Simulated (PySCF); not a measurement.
The 15-electron isoelectronic series, spin-free X2C

All values are computed (PySCF 2.14, energy differences of UHF-based or UKS calculations, no spin-orbit coupling). Each ion has its own even-tempered basis scaled to its charge (16s13p4d4f for the first); frozen: 1s2. Ionisation energies in eV.

```json
{"ion": "Sg⁹¹⁺", "configuration": "[Ne] 3s2 3p3 (4S)", "UHF": "14833.8", "LDA": "14830.9", "PBE": "14833.5", "PBE0": "14834.0", "r2SCAN": "14836.5", "MP2 (outer shells)": "14834.8", "CCSD (outer shells)": "14834.8", "NIST (with spin-orbit, Breit and QED)": "14200 ± 300 (t)"}
{"ion": "Bh⁹²⁺", "configuration": "[Ne] 3s2 3p3 (4S)", "UHF": "15175.0", "LDA": "15172.0", "PBE": "15174.7", "PBE0": "15175.1", "r2SCAN": "15177.7", "MP2 (outer shells)": "15176.0", "CCSD (outer shells)": "15176.0", "NIST (with spin-orbit, Breit and QED)": "14500 ± 400 (t)"}
{"ion": "Hs⁹³⁺", "configuration": "[Ne] 3s2 3p3 (4S)", "UHF": "15521.1", "LDA": "15518.0", "PBE": "15520.8", "PBE0": "15521.3", "r2SCAN": "15523.9", "MP2 (outer shells)": "15522.2", "CCSD (outer shells)": "15522.2", "NIST (with spin-orbit, Breit and QED)": "14800 ± 400 (t)"}
{"ion": "Ds⁹⁵⁺", "configuration": "[Ne] 3s2 3p3 (4S)", "UHF": "16228.4", "LDA": "16225.1", "PBE": "16228.0", "PBE0": "16228.4", "r2SCAN": "16231.2", "MP2 (outer shells)": "16229.4", "CCSD (outer shells)": "16229.4", "NIST (with spin-orbit, Breit and QED)": "15500 ± 400 (t)"}
```

Interpolate the row of Mt⁹⁴⁺.

configuration [Ne] 3s2 3p3 (4S); UHF 15872.2; LDA 15869.0; PBE 15871.9; PBE0 15872.3; r2SCAN 15875.0; MP2 (outer shells) 15873.2; CCSD (outer shells) 15873.2; NIST (with spin-orbit, Breit and QED) 15100 ± 400 (t).

Each ion has its own basis, which adds noise of up to about 0.1 % along the series.

NIST values marked (s) are semi-empirical, (t) theoretical. Open shells are high-spin determinants of the terms that Hund's rules give; for the heavier ions, far from LS coupling, these are not the ground levels.

Spin-orbit coupling of the open shells is absent from the calculated values and included in NIST's; it grows fast with Z.
